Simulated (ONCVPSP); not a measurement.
Logarithmic derivatives: francium (Fr), ONCV

- Element: francium (Fr)
- Generator: ONCVPSP 4.0.1
- Type: optimised norm-conserving Vanderbilt (ONCV)
- Functional: PBE
- Relativity: fully relativistic
- Frozen core: [Xe] 4f14 5d10
- Valence charge: 9
- Reference configuration: 6s2 6p6 7s1
- Partial waves: 6s+7s: rc 3.45 bohr, ncon 5, nbas 8, qcut 3.1 1/bohr, 2 projectors; 6p: rc 2.35 bohr, ncon 3, nbas 7, qcut 4.2 1/bohr, 1 projector; d scattering state at 0.12 Ha: rc 2.35 bohr, ncon 4, nbas 9, qcut 3.8 1/bohr, local
- Local potential: the d channel
- Core correction: Teter function fitted to the true core (icmod 2), fcfact 0.7

Open shells are filled in proportion to 2j + 1.

The phase is arctan(r·R′/R) of the radial function R(r), unwrapped; energies in Ha, scanned from -3 to 5 Ha. A pole is an energy at which the radial function vanishes at the test radius. The pseudo phase is shifted by a multiple of π to meet the all-electron one at the reference energy, and phase errors are pseudo minus all-electron; the curves can meet again beyond the range given. Levels narrower than the energy grid can be missing from the lists of poles.

**Question.** For each channel, where are the poles, and over which energies does the pseudopotential scatter like the atom?

**Answer.**

```json
{"channel": "s", "radius (bohr)": "3.51", "reference energy (Ha)": "-0.08", "poles, all-electron": "-1.01, 1.07, 4.08", "poles, pseudo": "-1.01, 1.04, 2.47, 4.65", "unbroken range about the reference energy with phases within 0.05 rad": "below 1.5", "phase error 1 Ha above the reference energy (rad)": "-0.006"}
{"channel": "p3/2", "radius (bohr)": "2.38", "reference energy (Ha)": "-0.40", "poles, all-electron": "0.69", "poles, pseudo": "0.57, 3.62", "unbroken range about the reference energy with phases within 0.05 rad": "below 0.9", "phase error 1 Ha above the reference energy (rad)": "-0.024"}
{"channel": "p1/2", "radius (bohr)": "2.38", "reference energy (Ha)": "-0.57", "poles, all-electron": "0.20", "poles, pseudo": "0.19, 4.00", "unbroken range about the reference energy with phases within 0.05 rad": "below 1.2", "phase error 1 Ha above the reference energy (rad)": "-0.006"}
{"channel": "d5/2", "radius (bohr)": "2.38", "reference energy (Ha)": "0.12", "poles, all-electron": "-2.00, 2.22", "poles, pseudo": "1.86", "unbroken range about the reference energy with phases within 0.05 rad": "not even at the reference energy", "phase error 1 Ha above the reference energy (rad)": "-0.038"}
{"channel": "d3/2", "radius (bohr)": "2.38", "reference energy (Ha)": "0.12", "poles, all-electron": "-2.18, 2.09", "poles, pseudo": "1.86", "unbroken range about the reference energy with phases within 0.05 rad": "not even at the reference energy", "phase error 1 Ha above the reference energy (rad)": "-0.009"}
```

Phases in the p3/2 channel:

```
E (Ha)  all-electron  pseudo
 -2.98         1.321   1.317
 -2.76         1.304   1.299
 -2.54         1.282   1.277
 -2.32         1.255   1.249
 -2.10         1.220   1.213
 -1.88         1.173   1.165
 -1.66         1.105   1.094
 -1.44         0.999   0.986
 -1.22         0.815   0.797
 -1.00         0.455   0.432
 -0.78        -0.193  -0.209
 -0.56        -0.809  -0.811
 -0.34        -1.140  -1.140
 -0.12        -1.313  -1.316
  0.10        -1.417  -1.424
  0.32        -1.487  -1.500
  0.54        -1.540  -1.562
  0.76        -1.584  -1.618
  0.98        -1.623  -1.679
  1.20        -1.660  -1.756
  1.42        -1.700  -1.880
  1.64        -1.744  -2.163
  1.86        -1.800  -3.099
  2.08        -1.875  -4.091
  2.30        -1.990  -4.389
  2.52        -2.193  -4.512
  2.74        -2.611  -4.580
  2.96        -3.346  -4.626
  3.18        -3.933  -4.660
  3.40        -4.218  -4.688
  3.62        -4.364  -4.712
  3.84        -4.451  -4.735
  4.06        -4.509  -4.757
  4.28        -4.550  -4.780
  4.50        -4.582  -4.806
  4.72        -4.607  -4.836
  4.94        -4.628  -4.873
```

Run time: the ONCVPSP run behind this needed 7.4 s on one thread (processor not recorded).
